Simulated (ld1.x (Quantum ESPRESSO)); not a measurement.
## Building the PAW potential for C (Z = 6) (LDA (PZ), non-relativistic).

| Quantity | Value |
| --- | --- |
| Element | C |
| Generator | ld1.x (Quantum ESPRESSO) 7.5 |
| Type | PAW |
| Functional | LDA (PZ) |
| Relativity | non-relativistic |
| Frozen core | [He] |
| Valence charge | 4 |
| Reference configuration | 2s2 2p0 (charge +2) |
| Partial waves | 2s (bound): rcut 0.90, rcutus 1.05 bohr; 2s channel at -0.5 Ry: rcut 0.90, rcutus 1.05 bohr; 2p (bound, empty): rcut 1.20, rcutus 1.60 bohr; 2p channel at -1.75 Ry: rcut 1.20, rcutus 1.60 bohr; 3d channel at 0.05 Ry: rcut 1.15, rcutus 1.55 bohr; 3d channel at 0.35 Ry: rcut 1.15, rcutus 1.55 bohr |
| Local potential | all-electron potential smoothed inside 0.80 bohr (lloc = -1) |
| Core correction | a·sin(br)/r model core inside 0.75 bohr |
| Augmentation charge | PSQ, radius 0.80 bohr |

All-electron outer shells of the reference configuration (LDA (PZ), non-relativistic, ld1.x):

```json
{"shell": "2s", "level (eV)": "-40.15", "outermost node (bohr)": "0.38", "outermost maximum (bohr)": "1.13"}
{"shell": "2p", "level (eV)": "-31.85", "outermost node (bohr)": "–", "outermost maximum (bohr)": "1.01"}
```

What the tests gave:

- Largest excitation error: -6.8 meV (all-electron minus pseudo) for 2s1 2p0, out of 7 test configurations
- Lowest eigenvalue of the overlap operator: -50.65 (d channel); it is negative, so in a basis up to 400 Ry S is not positive definite and the file is unfit for use
- Density cutoff estimated by the generator: 788 Ry

The ghost test of this file was not conclusive. Its overlap operator is not positive definite in a basis up to 400 Ry (lowest eigenvalue d -50.65), so the file is unfit for use: the generalised eigenproblem breaks down once the basis is large enough, and its test numbers describe a broken file.

Generation and tests took about 2.9 s on one core of a shared server CPU.
